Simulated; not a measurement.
ZnMe(CN) (C₂H₃NZn). The state is a singlet with charge 0. Geometry B3LYP-D4/def2-SVP, basis def2-TZVP.

```csv
run,HOMO (eV),LUMO (eV)
A,-7.52,-1.97
B,-8.78,-1.15
C,-9.89,-0.45
D,-8.58,-1.43
E,-7.42,-1.92
F,-7.80,-1.73
```

B3LYP takes the VWN-RPA correlation.

Question: The runs used B3LYP, BHLYP, BLYP, PBE, PBE0, r2SCAN. Estimate which is which.

Answer: A PBE (0 % exact exchange); B PBE0 (25 % exact exchange); C BHLYP (50 % exact exchange); D B3LYP (20 % exact exchange); E BLYP (0 % exact exchange); F r2SCAN (0 % exact exchange). Exact exchange lowers occupied and raises empty levels; among semilocal functionals meta-GGAs tend to open the gap a little, and such runs are hard to tell apart. The gap grows from 5.50 eV (BLYP) to 9.44 eV (BHLYP).

Timing: 6 timed runs behind this (inputs of 7 atoms) needed 2.2 to 5.5 s of wall time each (median 3.2 s), on 4 threads of Intel Xeon at 2.5 GHz. The hosts were shared, so the times are rough. The program was a development build.
